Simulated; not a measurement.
Molecule: CH₇ClOSi₂, net charge 0, singlet state. SMILES: C[SiH](Cl)O[SiH3]
Coordinates optimised at B3LYP-D3(BJ)/def2-TZVP:
```
O
Si 1 1.6276
Si 1 1.6450 2 145.31
H 2 1.4749 1 109.50 3 -86.41
H 3 1.4778 1 107.52 2 170.67
H 3 1.4788 5 109.85 1 -119.71
H 3 1.4805 5 109.75 6 -120.44
C 2 1.8505 4 112.86 1 122.93
H 8 1.0912 2 110.61 4 177.27
H 8 1.0913 9 108.41 2 121.50
H 8 1.0923 9 108.45 10 117.59
Cl 2 2.0759 4 106.28 1 -117.24
```
Charge 0, spin multiplicity 1.

Wanted: atomisation energy (electronic, to ground-state atoms), in eV. Cores are frozen in the correlated levels unless marked. Open shells are spin-unrestricted. Spin-orbit coupling is left out. No relativistic terms. The coupled-cluster limit lacks core correlation, which all-electron functionals hold. CBS(X,Y): correlation extrapolated as X^-3; Hartree-Fock from the larger set. The bracket is a focal-point correction in the basis named.

| level | program | atomisation energy (eV) | minus last row |
|---|---|---|---|
| HF/STO-3G | unnamed code | 40.70 | -3.91 |
| revPBE/def2-TZVPD | unnamed code | 42.54 | -2.07 |
| PBE0/def2-SVP | unnamed code | 43.30 | -1.31 |
| CAM-B3LYP/def2-TZVPD | unnamed code | 44.18 | -0.43 |
| B2GP-PLYP-D4/def2-TZVPD | unnamed code + dftd4 | 43.80 | -0.81 |
| SCS-MP2/6-31G | unnamed code | 34.65 | -9.96 |
| SCS-MP2/6-31G* | unnamed code | 39.71 | -4.90 |
| SCS-MP2/cc-pV(D+d)Z | unnamed code | 40.96 | -3.65 |
| CCSD/cc-pV(D+d)Z | unnamed code | 40.25 | -4.36 |
| CCSD(T)/cc-pV(D+d)Z | unnamed code | 40.58 | -4.03 |
| CCSD(T)/cc-pVTZ | unnamed code | 43.00 | -1.61 |
| CCSD(T)/cc-pwCVTZ | unnamed code | 43.39 | -1.22 |
| CCSD(T)/cc-pV(Q+d)Z | unnamed code | 44.10 | -0.51 |
| RI-MP2/CBS(aug-cc-pV(T+d)Z,aug-cc-pV(Q+d)Z)+[CCSD(T)-MP2]/aug-cc-pV(T+d)Z | unnamed code | 44.59 | -0.02 |
| CCSD(T)/CBS(aug-cc-pV(T+d)Z,aug-cc-pV(Q+d)Z) | unnamed code | 44.61 | 0.00 |
